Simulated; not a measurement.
Series: Si29H36 with surface Si-H replaced by Si-NH2. Isolated molecules, 0 K electronic values unless said otherwise. Each species was relaxed from one start; no search for lower structures was made at this level.

The HOMO–LUMO gap from two functionals at the same geometries (PBE-D3(BJ)/def2-SVP), both: PBE-D3(BJ)/def2-SVP and PBE0-D3(BJ)/def2-SVP.

```json
[
 {"species": "0 of 12 monohydride sites (Si29H36 nanodot)", "PBE-D3(BJ)/def2-SVP (eV)": "3.78", "PBE0-D3(BJ)/def2-SVP (eV)": "5.35"},
 {"species": "1 of 12 monohydride sites (Si29H35(NH2)1 nanodot, groups spread as far apart as possible)", "PBE-D3(BJ)/def2-SVP (eV)": "3.26", "PBE0-D3(BJ)/def2-SVP (eV)": "4.98"},
 {"species": "2 of 12 monohydride sites (Si29H34(NH2)2 nanodot, groups spread as far apart as possible)", "PBE-D3(BJ)/def2-SVP (eV)": "3.17", "PBE0-D3(BJ)/def2-SVP (eV)": "4.87"},
 {"species": "4 of 12 monohydride sites (Si29H32(NH2)4 nanodot, groups spread as far apart as possible)", "PBE-D3(BJ)/def2-SVP (eV)": "3.18", "PBE0-D3(BJ)/def2-SVP (eV)": "4.88"},
 {"species": "6 of 12 monohydride sites (Si29H30(NH2)6 nanodot, groups spread as far apart as possible)", "PBE-D3(BJ)/def2-SVP (eV)": "2.89", "PBE0-D3(BJ)/def2-SVP (eV)": "4.62"},
 {"species": "9 of 12 monohydride sites (Si29H27(NH2)9 nanodot, groups spread as far apart as possible)", "PBE-D3(BJ)/def2-SVP (eV)": "2.76", "PBE0-D3(BJ)/def2-SVP (eV)": "4.48"}
]
```

Over these rows, drawn at random from the members with no instability flagged (it was tested for open shells, ions and some series alone), PBE minus PBE0-D3(BJ): mean -1.69 eV, from -1.73 eV to -1.57 eV.
